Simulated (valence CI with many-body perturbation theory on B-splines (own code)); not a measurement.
**At²⁰⁺: what each term of the Hamiltonian does**

Computed by configuration interaction combined with many-body perturbation theory (CI+MBPT): five valence electrons over a frozen Dirac-Fock core [Kr] 4d10 4f14, radial functions for each j: 9 s, 9 p, 8 d, 6 f, 3 g, 1 h, with the one-electron correlation potential Σ1 (screened to all orders), the two-electron term Σ2, the three-electron term Σ3, Breit, model QED; selected single and double excitations, second order for the rest (own B-spline code, finite nucleus).

No measured levels were compared; by estimate levels hold to about 250 cm⁻¹ or 0.2 % of their energy and the worst to 1 %, as in measured heavy ions of charge 2 to 7. The list stops below the first excitations out of the core.

Each rung adds one term. CI alone is the Dirac-Coulomb CI over the frozen core; QED comes last and gives the full result, which names the levels. Energies are above (5s^2 5p1/2^2 5p3/2) J=3/2 on the same rung, in cm⁻¹.

Levels are named by their leading jj configuration (3d3/2^4 stands for four electrons in 3d with j = 3/2), which in mixed levels can hold well under half, so a name can repeat and another be missing.

```
                     Level  CI alone
(5s^2 5p1/2 5p3/2^2) J=3/2    277105
(5s^2 5p1/2 5p3/2^2) J=5/2    300513
(5s^2 5p1/2 5p3/2^2) J=1/2    329916
      (5s^2 5p3/2^3) J=3/2    611487
```

Q: What do these energies become with core correlation, Breit and QED?

A: (5s^2 5p1/2 5p3/2^2) J=3/2 282244 (+5139); (5s^2 5p1/2 5p3/2^2) J=5/2 304712 (+4200); (5s^2 5p1/2 5p3/2^2) J=1/2 333167 (+3252); (5s^2 5p3/2^3) J=3/2 619816 (+8329).

Q: How does the ionisation energy move along the ladder, and which term matters most?

A: CI alone 519.28, + Σ1 521.32, + Σ2 521.99, + Σ3 521.85, + Breit 521.48, + QED 521.44 eV. The largest step is Σ1, 2.05 eV. NIST lists 540 ± 30 eV (theoretical).

Run time: the run behind this took 3.2 min on one thread of Arm Neoverse N1. The host was shared with other jobs, which can slow a run.
